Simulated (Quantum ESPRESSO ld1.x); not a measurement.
Results of a calculation; reference values are marked as such.
All-electron atom: the americium ion Am19+ in [Xe] 4f14 5d8 (the NIST ground configuration). Level of theory: scalar-relativistic Kohn-Sham, LDA (Slater exchange, VWN5 correlation), spin-polarised, spherical densities, point nucleus; open shells are filled with parallel spins first (ld1.x of Quantum ESPRESSO 7.5).

Unscreened Slater integrals over Kohn-Sham orbitals (eV). They are taken over the spin-up orbitals.

F0(5d,5d): 32.199
F2(5d,5d): 17.180
F4(5d,5d): 11.843
F0(5d,5p): 33.837
F2(5d,5p): 17.913
G1(5d,5p): 22.484
G3(5d,5p): 14.303
F0(5d,5s): 35.220
G2(5d,5s): 16.043
F0(5d,4f): 40.347
F2(5d,4f): 11.681
F4(5d,4f): 5.8293
G1(5d,4f): 3.3469
G3(5d,4f): 3.5651
G5(5d,4f): 3.0019
F0(5p,5p): 35.862
F2(5p,5p): 19.377
F0(5p,5s): 37.623
G1(5p,5s): 24.892
F0(5p,4f): 43.992
F2(5p,4f): 14.081
G2(5p,4f): 4.3148
G4(5p,4f): 4.0074
F0(5s,5s): 39.818
F0(5s,4f): 47.885
G3(5s,4f): 5.5792
F0(4f,4f): 74.535
F2(4f,4f): 38.660
F4(4f,4f): 25.017
F6(4f,4f): 18.233

Derived for the open shells (J is the average intra-shell exchange parameter used in DFT+U). 5d: Racah B = F2/49 - 5 F4/441 = 0.2163 eV, C = 35 F4/441 = 0.9399 eV, C/B = 4.34, F4/F2 = 0.689, J = (F2 + F4)/14 = 2.073 eV.

Run time: the run behind this took 0.95 s (wall time) on one thread (processor not recorded).
